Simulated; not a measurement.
Reactions of `BC(=N)F`.

Computed with an electronic-structure code on PBE0-D4/def2-TZVP structures; ΔE is electronic, products minus reactants. CBS: MP2 limit from def2 TZ/QZ plus the TZ coupled-cluster correction, frozen cores. This one scheme is used for every species, atoms too. No spin–orbit coupling; open shells (•) take unrestricted orbitals. Spin–orbit coupling would lower the free atoms: a little for B, C, F. For Br outer-core shells are correlated without core-valence functions, so the limit isn't a true one: a few kJ/mol of doubt a bond, and 10 to 20 or more in all where bonds break to atoms. Scalar relativity is left out up to krypton. Each species was taken in one conformer, which may not be the lowest. Close contacts that the SMILES don't draw, and that count in the energies: S···B 2.14 Å in `BC(=N)CS`.

```tsv
reaction	CCSD(T)/CBS(def2) (kcal/mol)
`BC(=N)F` → B• + C• + F• + 3 H• + N•	?
`BC(=N)F` + H₂O → `N=C(O)F` + BH₃	6.9
`BC(=N)F` + CH₃SH → `BC(=N)CS` + H–F	-7.1
`BC(=N)F` + CH₄ → `BC(C)=N` + H–F	-2.0
`BC(=N)F` + `O[SiH]([SiH3])Cl` → `BO[SiH]([SiH3])Cl` + `N=CF`	-31.1
`BC(=N)F` + `NC(=O)S` → `BNC(=O)S` + `N=CF`	?
`BC(=N)F` + `CC#CBO` → `BC#CBO` + `CC(=N)F`	-14.5
`BC(=N)F` + `C=C(S)Cl` → `BSC(=C)Cl` + `N=CF`	-23.1
`BC(=N)F` → `FB1CN1`	-48.1
`BC(=N)F` + `CC(Cl)Br` → `BCC(Cl)Br` + `N=CF`	?
```

Problem. Fill in the missing values. (Estimate.)

Solution. The program gave: `BC(=N)F` → B• + C• + F• + 3 H• + N•: +625.8 kcal/mol; `BC(=N)F` + `NC(=O)S` → `BNC(=O)S` + `N=CF`: -29.7 kcal/mol; `BC(=N)F` + `CC(Cl)Br` → `BCC(Cl)Br` + `N=CF`: +0.4 kcal/mol.

Largest T1 diagnostic: 0.016, for `BC#CBO`.

Wall times of runs on species here (2 to 11 atoms): PBE0-D4/def2-TZVP relaxation (22 runs), 0.76 to 83 s each; PBE0-D4/def2-TZVP vibrational analysis (19 runs), 0.8 s to 3.2 min each. They ran on 2 to 4 threads of various AMD EPYC, Arm Neoverse and Intel Xeon processors (where recorded). Some hosts were shared, so the times are rough. The program was a development build.
